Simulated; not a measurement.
Values are calculated unless marked as measured or tabulated.
Species: Bh2+. Configuration: [Rn] 5f14 6d(3/2: 4, 5/2: 0) 7s1. Code: a radial shooting solver on a logarithmic mesh with Libxc functionals. Model: Dirac Kohn-Sham, relativistic LDA (MacDonald-Vosko exchange, VWN5 correlation), spin-unpolarised, spherical densities, finite nucleus; Fermi nuclear charge, rms radius 5.97 fm (estimated from 0.836 A^(1/3) + 0.57 fm).

Unscreened Slater integrals over Kohn-Sham orbitals (eV). Large and small components are both included. Empty in this configuration: 6d5/2.

F0(6d3/2,6d3/2): 12.810
F2(6d3/2,6d3/2): 6.7993
F0(6d3/2,7s1/2): 10.558
G2(6d3/2,7s1/2): 3.6974
F0(6d3/2,5f7/2): 15.997
F2(6d3/2,5f7/2): 4.8884
G3(6d3/2,5f7/2): 1.7169
G5(6d3/2,5f7/2): 1.3408
F0(6d3/2,6p3/2): 14.559
F2(6d3/2,6p3/2): 7.3089
G1(6d3/2,6p3/2): 8.6691
G3(6d3/2,6p3/2): 5.4099
F0(6d3/2,6d5/2): 12.409
F2(6d3/2,6d5/2): 6.5652
G2(6d3/2,6d5/2): 6.5380
G4(6d3/2,6d5/2): 4.3555
F0(7s1/2,7s1/2): 9.4357
F0(7s1/2,5f7/2): 11.953
G3(7s1/2,5f7/2): 0.57985
F0(7s1/2,6p3/2): 11.303
G1(7s1/2,6p3/2): 1.6765
F0(7s1/2,6d5/2): 10.367
G2(7s1/2,6d5/2): 4.0579
F0(5f7/2,5f7/2): 29.224
F2(5f7/2,5f7/2): 14.729
F4(5f7/2,5f7/2): 9.7388
F6(5f7/2,5f7/2): 7.2032
F0(5f7/2,6p3/2): 20.588
F2(5f7/2,6p3/2): 8.2003
G2(5f7/2,6p3/2): 4.1632
G4(5f7/2,6p3/2): 3.2526
F0(5f7/2,6d5/2): 15.151
F2(5f7/2,6d5/2): 4.3347
F4(5f7/2,6d5/2): 2.1345
G1(5f7/2,6d5/2): 1.6600
G3(5f7/2,6d5/2): 1.4078
G5(5f7/2,6d5/2): 1.1095
F0(6p3/2,6p3/2): 17.503
F2(6p3/2,6p3/2): 9.5815
F0(6p3/2,6d5/2): 13.942
F2(6p3/2,6d5/2): 6.7657
G1(6p3/2,6d5/2): 7.6508
G3(6p3/2,6d5/2): 4.7844
F0(6d5/2,6d5/2): 12.050
F2(6d5/2,6d5/2): 6.3941
F4(6d5/2,6d5/2): 4.2554

Cost: the calculation behind this needed 0.24 s of wall time on one thread (processor not recorded).
